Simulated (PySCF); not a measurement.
Isomers of C4H7FO2Si, mass 134.020 u with the commonest isotopes. Method used: CAM-B3LYP/def2-SVPD in PySCF (dipole) on a GFN2-xTB geometry, gas phase. One conformer each, none proved a minimum here; rigid rotors.

Question: Order these by radius of gyration √(Σ m r²/M), largest first.
A. `[CH3:1][C:2]1=[C:3]([O:4][SiH2:5][OH:6])[C@H:7]1[F:8]` with C2–C3–O4–Si5 165°, C3–O4–Si5–O6 -16°, O4–Si5–O6–H -23°
B. `[CH3:1][O:2][C@@:3]1([F:4])[SiH2:5][C@H:6]1[CH:7]=[O:8]` with C1–O2–C3–F4 65°, Si5–C6–C7–O8 30°
C. `[F:1][C:2]1=[CH:3][O:4][SiH2:5][O:6][CH2:7][CH2:8]1` with C2–C3–O4–Si5 22°, C3–O4–Si5–O6 -16°, O4–Si5–O6–C7 30°, Si5–O6–C7–C8 -65°

Answer: A (2.143 Å), C (1.950 Å), B (1.870 Å).

Question: Order these by rotational constant A, largest first.
A. `[CH3:1][C:2]1=[C:3]([O:4][SiH2:5][OH:6])[C@H:7]1[F:8]` with C2–C3–O4–Si5 165°, C3–O4–Si5–O6 -16°, O4–Si5–O6–H -23°
B. `[F:1][C:2]1=[CH:3][O:4][SiH2:5][O:6][CH2:7][CH2:8]1` with C2–C3–O4–Si5 22°, C3–O4–Si5–O6 -16°, O4–Si5–O6–C7 30°, Si5–O6–C7–C8 -65°
C. `[CH3:1][O:2][C@@:3]1([F:4])[SiH2:5][C@H:6]1[CH:7]=[O:8]` with C1–O2–C3–F4 65°, Si5–C6–C7–O8 30°

Answer: A (3123 MHz), B (3016 MHz), C (2015 MHz).

Question: Order these by out-of-plane moment Σ m c² = (Ia + Ib − Ic)/2, smallest first.
A. `[F:1][C:2]1=[CH:3][O:4][SiH2:5][O:6][CH2:7][CH2:8]1` with C2–C3–O4–Si5 22°, C3–O4–Si5–O6 -16°, O4–Si5–O6–C7 30°, Si5–O6–C7–C8 -65°
B. `[CH3:1][C:2]1=[C:3]([O:4][SiH2:5][OH:6])[C@H:7]1[F:8]` with C2–C3–O4–Si5 165°, C3–O4–Si5–O6 -16°, O4–Si5–O6–H -23°
C. `[CH3:1][O:2][C@@:3]1([F:4])[SiH2:5][C@H:6]1[CH:7]=[O:8]` with C1–O2–C3–F4 65°, Si5–C6–C7–O8 30°

Answer: A (12.13 u·Å²), B (14.25 u·Å²), C (55.37 u·Å²).

```tsv
SMILES	point group	Ia (u·Å²)	Ib (u·Å²)	Ic (u·Å²)	κ	μa (D)	μb (D)	μc (D)
FC1=CO[SiH2]OCC1	C1	167.59	354.32	497.65	-0.59	0.59	1.00	0.25
CC1=C(O[SiH2]O)[C@H]1F	C1	161.84	468.03	601.36	-0.79	1.12	1.58	0.37
CO[C@@]1(F)[SiH2][C@H]1C=O	C1	250.78	273.25	413.29	0.58	0.38	1.18	1.63
```

Time and hardware: 3 timed runs behind this (TDDFT CAM-B3LYP/def2-SVPD; inputs of 15 atoms) took 65 s to 1.7 min of wall time each, on one thread of various AMD EPYC and Arm Neoverse processors. The hosts were shared with other jobs.
